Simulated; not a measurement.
`[CH3][In]([Cl])[SeH]` + `C=O` → `O=C[SeH]` + `[CH3][InH][Cl]`  (formal exchange of groups at the Se–In bond)

Isolated molecules relaxed with PBE0-D4/def2-TZVP; ΔE leaves out vibrations. CCSD(T)/CBS adds triple-zeta CCSD(T) − MP2 to the extrapolated MP2 energy (def2 sets, frozen cores). This one scheme is used for every species. Functionals use def2-TZVPP. B3LYP here is the variant with VWN-RPA as its local correlation; programs differ in this. def2 core potentials past Kr. For In, Se outer-core shells are correlated without core-valence functions, which leaves a few kJ/mol of doubt a bond. Scalar relativity is left out up to krypton. Each species was taken in one conformer, which may not be the lowest.

| level | ΔE (kcal/mol) | difference from CCSD(T)/CBS |
| --- | --- | --- |
| LDA (SPW92) | 20.1 | -9.2 |
| BLYP-D4 | 22.8 | -6.5 |
| r2SCAN-D4 | 23.7 | -5.6 |
| PBE0-D4 | 25.8 | -3.5 |
| B3LYP-D4 | 25.6 | -3.7 |
| r2SCAN0-D4 | 26.5 | -2.8 |
| revPBE | 22.4 | -6.9 |
| PBE0 | 25.4 | -3.9 |
| r2SCANh | 24.7 | -4.6 |
| HF/def2-SVP | 33.7 | 4.4 |
| CCSD/def2-SVP | 31.7 | 2.4 |
| CCSD(T)/def2-SVP | 30.7 | 1.4 |
| HF/def2-TZVPP | 32.2 | 2.9 |
| MP2/def2-TZVPP | 28.8 | -0.5 |
| HF/def2-QZVPP | 32.0 | 2.7 |
| MP2/def2-QZVPP | 29.6 | 0.3 |
| CCSD(T)/CBS | 29.3 | 0 |

Largest T1 diagnostic among the species: 0.015.

From BLYP to BHLYP (50 % exact exchange), in def2-TZVPP and without D4, ΔE moves by +5.7 kcal/mol. Leaving LDA and LC-ωPBE aside and taking each functional with its dispersion term where it has one, the values, not all of them listed here, spread over 7.9 kcal/mol, from revPBE-D4 to BHLYP-D4. LDA lies −2.1 kcal/mol from PBE without D4. At CCSD(T), def2-SVP lies +1.4 kcal/mol from the extrapolated value and def2-TZVPP −1.5 kcal/mol.

CCSD(T)/CBS has its own doubt, a few kJ/mol and more with outer-core shells, so smaller differences from it don't rank the levels.

Wall-clock times of runs on species here (4 to 8 atoms): revPBE-D4/def2-TZVPP single point (4 runs), 0.35 to 2.1 s each; BHLYP-D4/def2-TZVPP single point (4 runs), 0.35 to 4 s each; PBE0-D4/def2-TZVPP single point (4 runs), 0.35 to 4 s each; r2SCAN0-D4/def2-TZVPP single point (4 runs), 0.7 to 7 s each; MP2/def2-QZVPP single point (3 runs), 7.5 to 25 s each; PBE0-D4/def2-TZVP vibrational analysis (4 runs), 4 s to 2.4 min each. They ran on 2 to 4 threads of Arm Neoverse N1 or Arm Neoverse V1 (where recorded). Some hosts were shared, so the times are rough. The program was a development build.
